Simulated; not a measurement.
Q: All-electron atom: Rn4+ in [Hg] 6p1 7p1 (not the ground configuration). Method: scalar-relativistic Kohn-Sham, PBEsol, spin-polarised, spherical densities, point nucleus; open shells are filled with parallel spins first (spin-orbit coupling, left out, can overturn this in heavy ions); computed with a radial shooting solver on a logarithmic mesh with Libxc functionals. Some entries of the table are withheld. Estimate them.

| orbital | occ. | eigenvalue (eV) | <r^2> (bohr^2) | r(max) (bohr) |
|---|---|---|---|---|
| 1s up | 1 | -98670.07 | 0.0003149 | 0.009118 |
| 1s down | 1 | -98670.03 | 0.0003149 | 0.009118 |
| 2s up | 1 | -18008.24 | 0.004749 | 0.05340 |
| 2s down | 1 | -18008.22 | 0.004749 | 0.05340 |
| 2p up | 3 | -15272.76 | 0.004120 | 0.04491 |
| 2p down | 3 | -15272.73 | 0.004120 | 0.04491 |
| 3s up | 1 | -4453.752 | 0.03047 | 0.1507 |
| 3s down | 1 | -4453.726 | 0.03047 | 0.1507 |
| 3p up | 3 | -3680.661 | 0.03197 | 0.1519 |
| 3p down | 3 | -3680.632 | 0.03197 | 0.1519 |
| 3d up | 5 | -2941.450 | 0.02652 | 0.1239 |
| 3d down | 5 | -2941.423 | 0.02652 | 0.1239 |
| 4s up | 1 | -1099.056 | 0.1435 | 0.3374 |
| 4s down | 1 | -1099.014 | 0.1435 | 0.3374 |
| 4p up | 3 | -846.0216 | 0.1655 | 0.3577 |
| 4p down | 3 | -845.9763 | 0.1655 | 0.3577 |
| 4d up | 5 | -568.5996 | 0.1832 | 0.3622 |
| 4d down | 5 | -568.5492 | 0.1832 | 0.3622 |
| 4f up | 7 | -266.1578 | 0.1961 | 0.3205 |
| 4f down | 7 | -266.1028 | 0.1961 | 0.3205 |
| 5s up | 1 | -250.7111 | 0.6594 | 0.7190 |
| 5s down | 1 | -250.5950 | 0.6592 | 0.7190 |
| 5p up | 3 | -176.6620 | 0.8486 | 0.8000 |
| 5p down | 3 | -176.5350 | 0.8473 | 0.8001 |
| 5d up | 5 | -94.7434 | 1.289 | 0.9330 |
| 5d down | 5 | -94.4721 | 1.279 | 0.9324 |
| 6s up | 1 | -66.7646 | 3.282 | 1.592 |
| 6s down | 1 | -65.6319 | 3.262 | 1.583 |
| 6p up | 1 | (1) | 4.637 | (2) |
| 6p down | 0 | (3) | 4.645 | (4) |
| 7p up | 1 | (5) | 18.02 | 3.981 |

A: 
(1) 6p up eigenvalue (eV): -48.9087
(2) 6p up r(max) (bohr): 1.873
(3) 6p down eigenvalue (eV): -47.6308
(4) 6p down r(max) (bohr): 1.867
(5) 7p up eigenvalue (eV): -22.9867

The calculation behind this took 0.33 s of wall time on one thread (processor not recorded).
